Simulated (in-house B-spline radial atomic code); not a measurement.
Ionisation energies along the 6-electron series, configuration [He] 2s2 2p2, as differences of self-consistent energies. Dirac energy differences include first-order Breit, QED and recoil terms. NIST's values go from ground level to ground level; the uncertainty of those that are theory runs from under 0.1 % in few-electron ions to several per cent in heavy many-electron ones. Computed with a B-spline radial code for spherical atoms: Dirac-Hartree-Fock, average of the configuration, finite nuclei.

```tsv
ion	configuration after	ionisation energy (eV)	IE/(q+1)² (eV)	Breit and QED recoil part (eV)	tabulated value (eV)	tabulated kind	computed minus tabulated (eV)
Bh101+	[He] 2s2 2p1	40364.9	3.8797	-93.448	46100	tabulated theory	-5735
Hs102+	[He] 2s2 2p1	41273.0	3.8904	-97.118	47300	tabulated theory	-6027
Mt103+	[He] 2s2 2p1	42197.3	3.9014	-100.93	48500	tabulated theory	-6303
Ds104+	[He] 2s2 2p1	43138.3	3.9128	-104.92	49800	tabulated theory	-6662
```

Where a p, d or f electron is removed, the computed value is a mean over both j, so it misses the tabulated one by a part of the spin-orbit splitting; averaging over terms and missing correlation add to the gap, relatively most at low charge.

Timing: 8 timed runs behind this took 0.24 to 0.67 s of wall time each (median 0.38 s), on one thread (processor not recorded).
